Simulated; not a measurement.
Values are calculated unless marked as measured or tabulated.
All-electron atom: neutral fermium in [Rn] 5f12 7s2. Code: a radial shooting solver on a logarithmic mesh with Libxc functionals. Model: Dirac Kohn-Sham, SOGGA, spin-unpolarised, spherical densities, finite nucleus; open shells fill j = l - 1/2 first; Fermi nuclear charge, rms radius 5.89 fm (estimated from 0.836 A^(1/3) + 0.57 fm).

Normalised radial functions P(r) = r R(r) (large component), r in bohr:

```
   r/bohr * 5d5/2 (the largest magnitude, 1.34, reaches the edge; | marks zero)
 0.001609                             *
 0.002251                             *
 0.003125                             *
 0.004373                             *
  0.00612                             *
 0.008564                             *
  0.01189                             *
  0.01664                             |*
  0.02328                             | *
  0.03232                             |   *
  0.04522                             |      *
  0.06328                             |         *
  0.08855                             |          *
   0.1229                             |    *
    0.172                      *      |
   0.2407             *               |
   0.3341                      *      |
   0.4676                             |             *
   0.6543                             |                          *
   0.9156                             |                    *
    1.271                             |        *
    1.779                             | *
    2.489                             *
    3.455                             *
    4.835                             *
    6.765                             *
    9.467                             *
    13.14                             *
    18.39                             *
```

5d5/2: eigenvalue -129.84 eV, 2 radial nodes at r = 0.142, 0.379 bohr, <r> = 0.756 bohr, 90 % of the charge inside 1.10 bohr.

The calculation behind this needed 0.26 s of wall time on one thread (processor not recorded).
